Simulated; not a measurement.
Reaction (ligand exchange at a Ge–C bond): `C[CH]([AlH2])[GeH3]` + `NC(=O)S` → `O=C(S)[NH][GeH3]` + `C[CH2][AlH2]`

Calculated with an electronic-structure code (gas phase, PBE0-D4/def2-TZVP geometries, no zero-point term in ΔE). CBS: MP2 limit from def2 TZ/QZ plus the TZ coupled-cluster correction, frozen cores. DFT in def2-TZVPP. For Ge outer-core shells are correlated without core-valence functions, which leaves a few kJ/mol of doubt a bond. Scalar relativity is left out up to krypton. One conformer a species, not always the lowest.

`C[CH]([AlH2])[GeH3]`:

```xyz
13

C     0.368    0.071   -1.534
C    -0.233   -0.413   -0.210
Al   -1.841    0.531    0.373
Ge    1.111   -0.318    1.224
H    -0.327   -0.060   -2.368
H     1.287   -0.464   -1.796
H     0.616    1.136   -1.497
H    -0.478   -1.482   -0.261
H    -2.767   -0.102    1.499
H    -2.195    1.945   -0.262
H     2.419   -0.990    0.761
H     0.612   -1.008    2.508
H     1.429    1.155    1.563
```

`NC(=O)S`:

Z-matrix (Å, degrees):
```
N
C 1 1.357
H 1 1.003 2 121.6
H 1 1.007 2 115.9 3 155.6
O 2 1.202 1 124.3 3 -164.2
S 2 1.794 1 116.6 3 17.0
H 6 1.343 2 98.6 1 5.4
```

`O=C(S)[NH][GeH3]`:

Z-matrix (Å, degrees):
```
Ge
N 1 1.867
H 1 1.530 2 109.1
H 1 1.536 2 103.1 3 -118.6
H 1 1.530 2 109.0 3 122.9
C 2 1.350 1 118.1 3 -61.5
H 2 1.007 1 123.2 3 118.5
S 6 1.796 2 113.7 1 -180.0
O 6 1.208 2 123.3 1 0.0
H 8 1.340 6 93.1 2 -180.0
```

`C[CH2][AlH2]`:

```xyz
10

C    -0.749   -0.058   -1.102
C    -0.336   -0.442    0.318
Al    1.226    0.473    1.066
H    -1.627   -0.614   -1.442
H     0.053   -0.249   -1.820
H    -0.990    1.006   -1.178
H    -0.140   -1.522    0.381
H    -1.171   -0.284    1.016
H     1.708    0.134    2.545
H     2.026    1.555    0.216
```

| level | ΔE (kcal/mol) |
| --- | --- |
| r2SCAN-D4 | -7.3 |
| HF/def2-QZVPP | -11.2 |
| MP2/CBS(def2) | -6.8 |
| CCSD/CBS(def2) | -7.2 |

Task: What does CCSD(T)/CBS give? (Estimate.)

Result: The calculation gave: -7.0 kcal/mol. The listed levels differ from it by -0.3, -4.2, 0.2, -0.2 kcal/mol.

Largest T1 diagnostic among the species: 0.015.

In def2-TZVPP, CCSD(T) changes the Hartree–Fock value by +3.1 kcal/mol (the triples alone add +0.3 kcal/mol) and MP2 changes it by +3.3 kcal/mol.

CCSD(T)/CBS has its own doubt, a few kJ/mol and more with outer-core shells, so smaller differences from it don't rank the levels.

Wall times of runs on species here (7 to 13 atoms): PBE0-D4/def2-TZVPP single point (4 runs), 1.5 to 4.1 s each; r2SCAN-D4/def2-TZVPP single point (4 runs), 2.6 to 6.5 s each; MP2/def2-QZVPP single point (4 runs), 11 to 30 s each; PBE0-D4/def2-TZVP relaxation (4 runs), 20 to 45 s each; PBE0-D4/def2-TZVP vibrational analysis (3 runs), 58 s to 3.6 min each; CCSD(T)/def2-TZVPP single point (4 runs), 18 s to 4.7 min each. They ran on 2 to 4 threads of Arm Neoverse V1 or Arm Neoverse V2 (where recorded). Some hosts were shared, so the times are rough. The program was a development build.
